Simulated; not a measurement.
The numbers below are computed, except where a source is named.
These are the eigenvalues of the occupied orbitals of an atom or ion with whole-number occupations (hartree). Code: a radial shooting solver on a logarithmic mesh with Libxc functionals. Model: scalar-relativistic Kohn-Sham, r2SCAN, spin-polarised, spherical densities, finite nucleus; meta-GGA in the generalised Kohn-Sham scheme; Fermi nuclear charge, rms radius of each element as measured or else 0.836 A^(1/3) + 0.57 fm.

1s up: -3528.307
1s down: -3528.302
2s up: -642.0020
2s down: -641.9937
2p up: -546.2989
2p down: -546.2900
3s up: -158.1666
3s down: -158.1636
3p up: -130.9041
3p down: -130.8999
3d up: -104.2730
3d down: -104.2658
4s up: -38.59528
4s down: -38.58501
4p up: -29.62916
4p down: -29.61994
4d up: -19.58384
4d down: -19.57286
4f up: -8.61415
4f down: -8.60089
5s up: -8.34956
5s down: -8.30162
5p up: -5.75118
5p down: -5.70147
5d up: -2.81007
5d down: -2.75149
6s up: -1.90463
6s down: -1.76982
6p up: -1.31322

Which element is it, and in what charge state? The configuration may be excited. Open shells, if any, are filled with parallel spins first.

Answer. Z = 85, astatine, charge +3: At3+ in [Xe] 4f14 5d9 6s2 6p3. The list shows which subshells hold electrons but not how many an open one holds; the 1s level, -3528.3 hartree, gives Z - s = 84.0 by -(Z - s)^2/2, which with screening and relativity narrows Z to a few neighbours, and the depths of the outer levels then fix element, charge and occupations together.

Timing: the run behind this took 0.22 s of wall time on one thread (processor not recorded).
